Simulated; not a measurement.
Reactions of `CCCSC`.

Isolated molecules relaxed with PBE0-D4/def2-TZVP; ΔE leaves out vibrations. CCSD(T)/CBS is the MP2 limit (def2-TZVPP, def2-QZVPP) plus CCSD(T) − MP2 in def2-TZVPP, frozen cores. This one scheme is used for every species, atoms too. DFT in def2-TZVPP. B3LYP here is the variant with VWN-RPA as its local correlation; programs differ in this. Open shells (•) are unrestricted, without spin–orbit coupling. Spin–orbit coupling would lower the free atoms: a little for C, S. Elements past krypton have def2 core potentials. Bonds to Sn are less sure, by a few kJ/mol each and by 10 to 20 or more in all where they break to atoms, as the def2 sets lack core-valence functions. Each species was taken in one conformer, which may not be the lowest.

| reaction | ωB97M-V (kJ/mol) | B3LYP-D4 (kJ/mol) |
| --- | --- | --- |
| `CCCSC` → 4 C• + 10 H• + S• | 5702 | 5684 |
| `CCCSC` + `CC(=N)N` → `C/N=C(\C)N` + `CCSC` | 29 | 26 |
| `CCCSC` + H₂ → `CCSC` + CH₄ | -68 | -71 |
| `CCCSC` → `[CH2]` (triplet) + `CCCS` | 434 | 425 |
| `CCCSC` → `CC(C)CS` | -10 | -6 |
| `CCCSC` + `[OH][Sn]([OH])([F])[Cl]` → `C[O][Sn]([OH])([F])[Cl]` + `CCSC` | 58 | 51 |
| `CCCSC` + CH₃SH → `CCSC` + `CSC` | 3 | 2 |
| `CCCSC` + CH₃OH → `COCSC` + ethane | 20 | 15 |
| `CCCSC` + `CCC#CCC` → `CCC#CCCCCC` + CH₃SH | -2 | 2 |
| `CCCSC` + ethane → `CCCCSC` + CH₄ | -9 | -8 |

(1) Give the CCSD(T)/CBS values in the same order. (An estimate is asked.)

Largest T1 diagnostic: 0.014, for `[OH][Sn]([OH])([F])[Cl]`.

Answers

(1) Computed: 5682, 30, -67, 431, -11, 59, 4, 25, -2, -9 kJ/mol.

Wall-clock times of runs on species here (2 to 25 atoms): PBE0-D4/def2-TZVPP single point (19 runs), 0.05 to 17 s each on 2 to 4 threads, plus one NVIDIA H100 GPU for 5 of the runs; PBE0-D4/def2-TZVP vibrational analysis (13 runs), 0.15 s to 4.7 min each on 2 to 4 threads, plus one NVIDIA H100 GPU for one of the runs. They ran on various AMD EPYC, Arm Neoverse and Intel Xeon processors (where recorded). Some hosts and some GPUs were shared with other jobs. The program was a development build.
